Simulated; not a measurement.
Question: Name a neutral molecule of C, O, Si and H with HOMO–LUMO gap (PBE/def2-TZVPP) between 4.75 and 5.05 eV and HOMO–LUMO gap (PBE0/def2-TZVPP) between 6.90 and 7.20 eV (PBE0-D4/def2-TZVP geometry).

Answer: `O[SiH](O)/C=C/[SiH3]` (4.89 eV, 7.04 eV); `O[SiH2]/C=C/[SiH3]` (4.95 eV, 7.04 eV); `CO[SiH2][SiH2]O` (4.87 eV, 6.97 eV); `C[SiH](O)[SiH2]O` (4.89 eV, 6.97 eV); `CO[SiH](O)[SiH2]O` (4.75 eV, 6.92 eV); `CO[SiH](O)[SiH](O)O` (4.89 eV, 7.07 eV). Other molecules can fit too; these were computed, each in one conformer that needn't be the lowest.

Wall time of a run on species here: PBE0-D4/def2-TZVP vibrational analysis, 2.9 min. It ran on 4 threads (processor not recorded). Development build of the program.
